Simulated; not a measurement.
Initial-state core-level shifts of the radon ion Rn+ when its valence configuration changes from [Hg] 6p5. Method: Dirac Kohn-Sham, PBE, spin-unpolarised, spherical densities, finite nucleus; open shells are shared between the two j in proportion to 2j + 1; Fermi nuclear charge, rms radius 5.6915 fm; computed with a radial shooting solver on a logarithmic mesh with Libxc functionals. Shifts are changes of the shell-averaged eigenvalues in eV (positive: less bound); the change of the density at the nucleus, which sets a Mossbauer isomer shift, is in e/bohr^3, on a base of 3.76e+06.

valence                         2p       3p       4s       4d  density at nucleus
[Xe] 4f14 5d9.5 6s2 6p5.5   -3.709   -3.621   -3.522   -3.506               +75.5
[Xe] 4f13 5d10 6s2 6p6     -25.424  -28.018  -23.895  -22.321              +494.0
[Xe] 4f14 5d10 6s1 6p6      -1.699   -1.715   -1.715   -1.709              -537.3
[Xe] 4f14 5d9 6s2 6p6       -7.442   -7.261   -7.055   -7.021              +152.4
[Xe] 4f14 5d9.5 6s1.5 6p6   -4.551   -4.471   -4.371   -4.352              -199.9

Timing: 6 timed runs behind this needed 0.18 to 0.2 s of wall time each (median 0.2 s), on one thread (processor not recorded).
